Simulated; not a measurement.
ZnMe(nPr) (C₄H₁₀Zn), relaxed as a singlet with RKS PBE-D4/def2-SVP, starting from the GFN2-xTB geometry. Force threshold 0.02 eV/Å.

Start:

```xyz
15

Zn    0.2400   -1.5358    0.6100
C     0.9165   -2.7591    2.1152
H     0.4851   -2.4834    3.0734
H     1.9964   -2.7037    2.2196
H     0.6627   -3.7999    1.9356
C    -0.3904   -0.1641   -0.7957
C    -0.1265    1.2776   -0.3558
C    -0.5936    2.2761   -1.4154
H    -1.4592   -0.2709   -0.9926
H     0.1104   -0.3267   -1.7523
H     0.9422    1.4300   -0.1783
H    -0.6507    1.4893    0.5805
H    -1.6599    2.1622   -1.6004
H    -0.4077    3.2983   -1.0915
H    -0.0652    2.1102   -2.3522
```

```tsv
step	energy (eV)	largest force component (eV/Å)	SCF passes
1	-52707.1199	1.615	20
2	-52707.3185	0.717	19
3	-52707.3451	0.085	20
4	-52707.3464	0.021	20
5	-52707.3469	0.026	20
6	-52707.3471	0.023	20
7	-52707.3472	0.005	20
```

Force components are those of the run's own axes.

End:

```xyz
15

Zn    0.2737   -1.4547    0.6799
C     0.8773   -2.7201    2.0351
H     0.4426   -2.4867    3.0298
H     1.9823   -2.7036    2.1418
H     0.5825   -3.7593    1.7780
C    -0.3332   -0.1852   -0.6827
C    -0.1163    1.2981   -0.3387
C    -0.6036    2.2576   -1.4293
H    -1.4146   -0.3719   -0.8780
H     0.1814   -0.4283   -1.6412
H     0.9631    1.4910   -0.1454
H    -0.6309    1.5473    0.6166
H    -1.6899    2.1262   -1.6194
H    -0.4356    3.3207   -1.1567
H    -0.0787    2.0691   -2.3897
```

By distances, no bond broke or formed. The bond that changes most is Zn1–C2, from 2.05 to 1.95 Å (atoms count from 1).

No frequencies were taken in this run, so the end may be a saddle point.

Hardware: 4 threads of Intel Xeon 6975P-C on a shared host. Wall time 4 s.
